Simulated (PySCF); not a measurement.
Ga2(mu-H)2(F)4 (F4Ga2H2), SMILES [F][GaH][F].[F][GaH][F] (of the two monomers; the molecule is their bridged dimer), neutral, multiplicity 1. Atoms are numbered in the order given.

```xyz
8

Ga    -0.4224     1.4242     0.0000
Ga     0.4224    -1.4242     0.0000
H      1.8942    -1.8621     0.0000
F      1.0245     2.4051     0.0000
F      0.0000     0.0000     1.2339
H     -1.8942     1.8621     0.0000
F      0.0000     0.0000    -1.2339
F     -1.0245    -2.4051     0.0000
```
Charge 0, spin multiplicity 1.

Geometry optimised at TPSSh-D3(BJ)/def2-SVP. The isomer is the one that the SMILES or the coordinates give; other isomers of the formula were not compared.

Two levels are set side by side: PBE/pcSseg-1 (PySCF) and B3LYP/pcSseg-1 (PySCF). GIAO shifts against CFCl3 (¹⁹F), TMS (¹H) at the same level; non-relativistic, no solvent, atoms listed together averaged. Differences are taken from unrounded values.

| quantity | PBE |
|---|---|
| δ(¹H) of H3, H6 (ppm) | 5.65 |
| δ(¹⁹F) of F4, F8 (ppm) | -175.1 |
| δ(¹⁹F) of F5, F7 (ppm) | -167.8 |

**Question.** These are the PBE values. What does B3LYP give? (An estimate is asked for; the answer gives what the named calculation found.)

**Answer.** 
```csv
quantity,B3LYP,PBE minus B3LYP
"δ(¹H) of H3, H6 (ppm)",5.42,0.23
"δ(¹⁹F) of F4, F8 (ppm)",-172.6,-2.5
"δ(¹⁹F) of F5, F7 (ppm)",-162.6,-5.2
```

Rough cost on one machine, each run with all the roots and properties that it gave: B3LYP against PBE within a factor of 2.
